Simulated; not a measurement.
Cm3+, configuration [Xe] 4f14 5d10 5f7 6s1.5 6p6 6d0.5 (fractional occupations, a model configuration).

All-electron calculation, scalar-relativistic Kohn-Sham, revPBE, spin-polarised, spherical densities, finite nucleus; open shells are filled with parallel spins first (spin-orbit coupling, left out, can overturn this in heavy ions); Fermi nuclear charge, rms radius 5.8153 fm. Program: a radial shooting solver on a logarithmic mesh with Libxc functionals.

Energy parts (hartree):
part                       energy
total                 -31197.6774
kinetic                37331.4631
electron-nucleus      -79461.4692
Hartree                11442.1969
exchange-correlation    -509.8682

Orbitals (lengths in bohr, moments of r in powers of bohr; r(90%) holds 90 % of the orbital's charge):
orbital  occ.  eigenvalue (hartree)  r(90%)       <r^4>
1s up       1             -4730.775  0.0238   1.557e-07
1s down     1             -4730.773  0.0238   1.557e-07
2s up       1             -900.2190  0.0841  0.00002087
2s down     1             -900.2170  0.0841  0.00002087
2p up       3             -736.8724  0.0830  0.00001985
2p down     3             -736.8705  0.0830  0.00001985
3s up       1             -231.2395   0.204   0.0007340
3s down     1             -231.2072   0.204   0.0007338
3p up       3             -186.3349   0.215   0.0009045
3p down     3             -186.3008   0.215   0.0009043
3d up       5             -149.7952   0.203   0.0007025
3d down     5             -149.7683   0.203   0.0007023
4s up       1             -61.18676   0.427     0.01449
4s down     1             -61.16541   0.427     0.01450
4p up       3             -46.53487   0.467     0.02056
4p down     3             -46.51705   0.467     0.02054
4d up       5             -32.63852   0.495     0.02550
4d down     5             -32.61858   0.495     0.02546
4f up       7             -18.23898   0.505     0.02743
4f down     7             -18.20742   0.504     0.02731
5s up       1             -14.71025   0.866      0.2484
5s down     1             -14.60839   0.863      0.2453
5p up       3             -10.09840   0.985      0.4140
5p down     3              -9.96547   0.981      0.4078
5d up       5              -5.46476    1.17      0.8135
5d down     5              -5.30160    1.16      0.8030
6s up       1              -3.05963    1.88       5.539
6s down   0.5              -2.88846    1.91       5.843
6p up       3              -1.92191    2.33       12.76
6p down     3              -1.79049    2.38       14.06
5f up       7              -1.25723    1.85       5.282
5f down     0              -1.08431    1.93       6.392
6d up     0.5              -0.90253    3.44       59.55
6d down     0              -0.83254    3.60       70.35

The highest occupied level is 6d up at -24.559 eV. The configuration is held as typed, so some empty levels lie below it. Summed over all electrons, <r^2> = 51.57 bohr^2, which gives a Langevin (diamagnetic) susceptibility term of -40.8 x 10^-6 cm^3/mol. The spin density at the nucleus is 1080 e/bohr^3 (1s 3, 2s -2, 3s -25, 4s 25, 5s -93, 6s 1173). The density falls to 0.001 e/bohr^3 at r = 3.56 bohr.

Run on one thread of a shared host, so times are rough (Arm Neoverse N1): 0.44 s of CPU time, 0.44 s wall, 15 iterations on 2259 mesh points.
